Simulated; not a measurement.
ZnMeNp (C6H14Zn). Charge 0, multiplicity 1. Geometry r2SCAN-D4/def2-SVP.

```xyz
21

C    -0.455   -3.515   -1.027
C    -0.295    0.367   -1.140
C     0.110    0.945    0.231
C     0.164    2.480    0.168
C    -0.914    0.522    1.293
C     1.493    0.411    0.629
Zn   -0.378   -1.580   -1.097
H    -1.210   -3.867   -0.304
H     0.513   -3.951   -0.727
H    -0.718   -3.946   -2.009
H     0.425    0.701   -1.913
H    -1.274    0.784   -1.446
H     0.895    2.816   -0.585
H     0.453    2.917    1.140
H    -0.819    2.895   -0.111
H    -1.928    0.864    1.025
H    -0.950   -0.579    1.394
H    -0.667    0.936    2.285
H     1.481   -0.692    0.722
H     2.252    0.673   -0.126
H     1.823    0.819    1.599
```

B3LYP takes the VWN-RPA correlation.

Task: Estimate the orbital energies around the gap (eV) with PBE-D4/def2-SVP, PBE-D4/def2-TZVP, B3LYP-D4/def2-TZVP, PBE0-D4/def2-SVP, r2SCAN0-D4/def2-TZVP.

Result: 
```
orbital  PBE-D4/def2-SVP  PBE-D4/def2-TZVP  B3LYP-D4/def2-TZVP  PBE0-D4/def2-SVP  r2SCAN0-D4/def2-TZVP
 HOMO−5            -8.34             -8.45               -9.71             -9.85                -10.14
 HOMO−4            -7.86             -7.94               -9.12             -9.29                 -9.52
 HOMO−3            -7.52             -7.61               -8.75             -8.90                 -9.12
 HOMO−2            -7.46             -7.55               -8.67             -8.82                 -9.03
 HOMO−1            -7.16             -7.31               -8.35             -8.42                 -8.66
   HOMO            -5.56             -5.71               -6.60             -6.72                 -6.95
   LUMO            -0.16             -0.63               -0.12              0.56                  0.33
 LUMO+1             0.07             -0.49               -0.02              0.92                  0.43
 LUMO+2             0.67             -0.38                0.04              1.61                  0.62
 LUMO+3             1.32              0.60                1.04              2.20                  1.80
 LUMO+4             2.19              1.60                2.07              3.12                  2.91
 LUMO+5             2.26              1.63                2.15              3.20                  2.92
```

Wall-clock times with 21 atoms in the input: PBE-D4/def2-SVP single point, 2.8 s; PBE0-D4/def2-SVP single point, 4.4 s; PBE-D4/def2-TZVP single point, 6.5 s; B3LYP-D4/def2-TZVP single point, 9 s; r2SCAN0-D4/def2-TZVP single point, 15 s. They ran on 4 threads of Arm Neoverse V2. Launch command: `dft run in.yaml --threads 4 --pin off --events-out ev --progress --plain --max-ram 4787MiB`. This isn't a like-for-like benchmark. The hosts were shared with other jobs. The program was a development build.
